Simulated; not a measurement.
The potassium ion K2+, 17 electrons, occupied as [Ne] 3s2 3p5 (the NIST ground configuration).

Method: scalar-relativistic Kohn-Sham, PBE, spin-unpolarised, spherical densities, finite nucleus; Fermi nuclear charge, rms radius 3.4349 fm; computed with a radial shooting solver on a logarithmic mesh with Libxc functionals.

Energy parts (eV):
| part | energy |
|---|---|
| total | -16347.346 |
| kinetic | 16446.613 |
| electron-nucleus | -38536.371 |
| Hartree | 6632.985 |
| exchange-correlation | -890.573 |

Orbitals (lengths in bohr, moments of r in powers of bohr; <r^-3> diverges for s and p1/2; r(max) is where P^2 peaks):
orbital  occ.  eigenvalue (eV)      <r>  <r^-3>   r(max)
1s          2        -3546.187  0.08105       -  0.05302
2s          2        -376.7497   0.3874       -   0.3180
2p          6        -303.5355   0.3503   155.1   0.2626
3s          2         -56.3204    1.234       -    1.065
3p          5         -39.2111    1.354   16.04    1.130
3d          0         -15.3850    1.862  0.9103    1.337
4s          0         -13.9074    3.352       -    3.032

The highest occupied level is 3p at -39.211 eV. The electron density at the nucleus is 5215 e/bohr^3 (large components only). The density falls to 0.001 e/bohr^3 at r = 3.09 bohr. For comparison, the ionisation energy in NIST's Atomic Spectra Database is 45.803 eV (semi-empirical). In exact Kohn-Sham theory the highest level is minus the ionisation energy, but local and semilocal functionals leave it too shallow, through self-interaction and a potential that decays too fast; potentials with the right tail come closer. Summed over all electrons, <r^2> = 15.54 bohr^2, which gives a Langevin (diamagnetic) susceptibility term of -12.3 x 10^-6 cm^3/mol.

Beside tabulated values, note that spin-unpolarised runs miss the spin-polarisation part of the exchange energy of open shells.

Time and hardware: the calculation behind this needed 0.07 s (wall time) on one thread (processor not recorded).
